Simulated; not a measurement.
Computed with an electronic-structure code on PBE0-D4/def2-TZVP structures; ΔE is electronic, products minus reactants. CCSD(T)/CBS is the MP2 limit (def2-TZVPP, def2-QZVPP) plus CCSD(T) − MP2 in def2-TZVPP, frozen cores. This one scheme is used for every species. DFT in def2-TZVPP. B3LYP here is the variant with VWN-RPA as its local correlation; programs differ in this. Each species was taken in one conformer, which may not be the lowest.

Consider the ligand exchange at a B–C bond: `CC(S)BO` + NH₃ → `NBO` + `CCS`.

| level | ΔE (kJ/mol) | difference from CCSD(T)/CBS |
| --- | --- | --- |
| PBE-D4 | -108.3 | 1.6 |
| r2SCAN-D4 | -112.9 | -3.0 |
| PBE0-D4 | -112.1 | -2.2 |
| B3LYP-D4 | -116.1 | -6.2 |
| ωB97X-V | -114.8 | -4.9 |
| ωB97M-V | -113.8 | -3.9 |
| B2PLYP | -119.4 | -9.5 |
| PBE | -113.6 | -3.7 |
| r2SCAN | -114.4 | -4.5 |
| PBE0 | -116.9 | -7.0 |
| B3LYP | -124.6 | -14.7 |
| HF/def2-TZVPP | -133.8 | -23.9 |
| MP2/def2-TZVPP | -109.7 | 0.2 |
| SCS-MP2/def2-TZVPP | -113.5 | -3.6 |
| CCSD/def2-TZVPP | -113.7 | -3.8 |
| CCSD(T)/def2-TZVPP | -109.6 | 0.3 |
| HF/def2-QZVPP | -134.3 | -24.4 |
| MP2/def2-QZVPP | -110.0 | -0.1 |
| SCS-MP2/def2-QZVPP | -114.0 | -4.1 |
| HF/CBS(def2) | -134.4 | -24.5 |
| MP2/CBS(def2) | -109.9 | 0.0 |
| CCSD/CBS(def2) | -114.0 | -4.1 |
| CCSD(T)/CBS | -109.9 | 0 |

Largest T1 diagnostic among the species: 0.012.

The D4 term adds +8.5 kJ/mol with B3LYP and +4.8 kJ/mol with PBE0; it sums over pairs of atoms, weighted by their polarisabilities, and B3LYP, whose exchange is more repulsive, gets the larger term. In def2-TZVPP, CCSD(T) changes the Hartree–Fock value by +24.2 kJ/mol (the triples alone add +4.1 kJ/mol) and MP2 changes it by +24.2 kJ/mol. From PBE to PBE0 (25 % exact exchange), in def2-TZVPP and without D4, ΔE moves by −3.2 kJ/mol.

CCSD(T)/CBS has its own doubt, a few kJ/mol and more with outer-core shells, so smaller differences from it don't rank the levels.

Wall times of runs on species here (4 to 12 atoms): PBE-D4/def2-TZVPP single point (4 runs), 1.1 to 2.8 s each on 2 to 4 threads; wB97X-V/def2-TZVPP single point (4 runs), 1.9 to 9 s each on 2 to 4 threads; CCSD(T)/def2-QZVPP single point (2 runs), 6.5 to 10 s each on 2 threads, plus one NVIDIA H100 GPU for one of the runs; PBE0-D4/def2-TZVP vibrational analysis (3 runs), 7.5 to 62 s each on 2 to 4 threads. They ran on various AMD EPYC, Arm Neoverse and Intel Xeon processors (where recorded). Some hosts and some GPUs were shared with other jobs. The program was a development build.
